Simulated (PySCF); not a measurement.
H₉Si₄ (SMILES [SiH2][SiH2][SiH2][SiH3]), doublet, at a GFN2-xTB geometry. Base run: MP2/pcseg-1 (PySCF).

PySCF was given this input:
```python
from pyscf import gto, scf, mp

mol = gto.M(
    atom='''
Si    2.950324    0.942052    0.302538
Si    0.736878    1.001632   -0.242572
Si   -0.627722   -0.823767    0.232872
Si   -2.873563   -0.994392   -0.300635
H     3.343207    0.878585    1.715660
H     3.825325   -0.036962   -0.354240
H     0.178856    2.209410    0.397297
H     0.667420    1.301230   -1.686629
H     0.081460   -1.981712   -0.349302
H    -0.468772   -1.046036    1.684462
H    -3.476163   -2.263950    0.119353
H    -3.661602    0.069626    0.328987
H    -3.092555   -0.887541   -1.746435
''',
    basis='pcseg-1',
    charge=0,
    spin=1,
    verbose=4,
)

mf = scf.UHF(mol)
mf.kernel()

pt = mp.MP2(mf)
pt.kernel()
print('E(MP2) = %.10f' % pt.e_tot)
```

Each row names what was changed in the base input (with any setting that the change needs).

```tsv
change	ΔE vs base (eV)	SCF-reference <S^2>	SCF cycles	SCF-reference dipole (D)
base	0.00	0.758	11	0.34
charge = 2; multiplicity = 2	21.95	0.760	18	-
charge = 0; multiplicity = 4	6.63	3.773	23	2.02
charge = 1; multiplicity = 1	7.70	0.000	10	-
charge = 0; multiplicity = 6	13.49	8.784	33	1.98
charge = -1; multiplicity = 1	-0.96	0.000	10	-
charge = 1; multiplicity = 3	10.18	2.021	24	-
```

Open shells are given as the SCF converged; they aren't shown to be the lowest states, and a large step between rows can be another state.

All states are at the same geometry, so the differences are vertical. Another spin state of an ion may lie lower. Anions depend strongly on diffuse functions, and one that lies above the neutral species isn't bound at this level. A row whose <S^2> is well above S(S+1) is a mixture of spin states.
